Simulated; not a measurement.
Po, 84 electrons, occupied as [Hg] 6p4.

Calculated with a radial shooting solver on a logarithmic mesh with Libxc functionals: Dirac Kohn-Sham, PBE, spin-unpolarised, spherical densities, finite nucleus; open shells fill j = l - 1/2 first; Fermi nuclear charge, rms radius 5.5628 fm.

Energy parts (hartree):
total: -22240.4321
kinetic: 26096.4235
electron-nucleus: -56457.8775
Hartree: 8528.0410
exchange-correlation: -407.0192

Orbitals (lengths in bohr, moments of r in powers of bohr):
| orbital | occ. | eigenvalue (hartree) | <r^4> | <r> | <r^2> | small-component weight |
|---|---|---|---|---|---|---|
| 1s1/2 | 2 | -3418.945 | 3.139e-07 | 0.01554 | 0.0003357 | 1.03e-01 |
| 2s1/2 | 2 | -616.5182 | 0.00004450 | 0.06468 | 0.005020 | 2.39e-02 |
| 2p1/2 | 2 | -592.9213 | 0.00002605 | 0.05291 | 0.003517 | 2.40e-02 |
| 2p3/2 | 4 | -502.6615 | 0.00004326 | 0.06208 | 0.004695 | 2.10e-02 |
| 3s1/2 | 2 | -149.5908 | 0.001600 | 0.1681 | 0.03249 | 8.09e-03 |
| 3p1/2 | 2 | -138.8439 | 0.001379 | 0.1587 | 0.02944 | 8.04e-03 |
| 3p3/2 | 4 | -118.5655 | 0.002000 | 0.1754 | 0.03573 | 7.15e-03 |
| 3d3/2 | 4 | -100.9003 | 0.001301 | 0.1521 | 0.02715 | 7.04e-03 |
| 3d5/2 | 6 | -96.61758 | 0.001452 | 0.1571 | 0.02885 | 6.80e-03 |
| 4s1/2 | 2 | -34.76593 | 0.03446 | 0.3700 | 0.1547 | 2.82e-03 |
| 4p1/2 | 2 | -30.05764 | 0.03604 | 0.3704 | 0.1563 | 2.72e-03 |
| 4p3/2 | 4 | -25.02708 | 0.05124 | 0.4052 | 0.1866 | 2.38e-03 |
| 4d3/2 | 4 | -17.35479 | 0.05787 | 0.4079 | 0.1921 | 2.17e-03 |
| 4d5/2 | 6 | -16.41596 | 0.06415 | 0.4189 | 0.2024 | 2.09e-03 |
| 4f5/2 | 6 | -6.43870 | 0.08917 | 0.4261 | 0.2162 | 1.73e-03 |
| 4f7/2 | 8 | -6.21903 | 0.09422 | 0.4321 | 0.2222 | 1.70e-03 |
| 5s1/2 | 2 | -6.26672 | 0.7728 | 0.8104 | 0.7354 | 7.89e-04 |
| 5p1/2 | 2 | -4.60777 | 1.015 | 0.8596 | 0.8320 | 7.00e-04 |
| 5p3/2 | 4 | -3.61126 | 1.506 | 0.9471 | 1.011 | 5.91e-04 |
| 5d3/2 | 4 | -1.27102 | 3.893 | 1.154 | 1.535 | 4.01e-04 |
| 5d5/2 | 6 | -1.14480 | 4.515 | 1.194 | 1.647 | 3.77e-04 |
| 6s1/2 | 2 | -0.60368 | 35.99 | 2.067 | 4.832 | 1.31e-04 |
| 6p1/2 | 2 | -0.26168 | 96.58 | 2.561 | 7.560 | 8.28e-05 |
| 6p3/2 | 2 | -0.17459 | 185.4 | 2.984 | 10.33 | 5.97e-05 |

The highest occupied level is 6p3/2 at -4.751 eV. The density falls to 0.001 e/bohr^3 at r = 4.70 bohr. For comparison, the ionisation energy in NIST's Atomic Spectra Database is 8.418 eV (measured). In exact Kohn-Sham theory the highest level is minus the ionisation energy, but local and semilocal functionals leave it too shallow, through self-interaction and a potential that decays too fast; potentials with the right tail come closer.

Beside tabulated values, note that spin-unpolarised runs miss the spin-polarisation part of the exchange energy of open shells.

The run behind this took 2.4 s on one thread (processor not recorded).
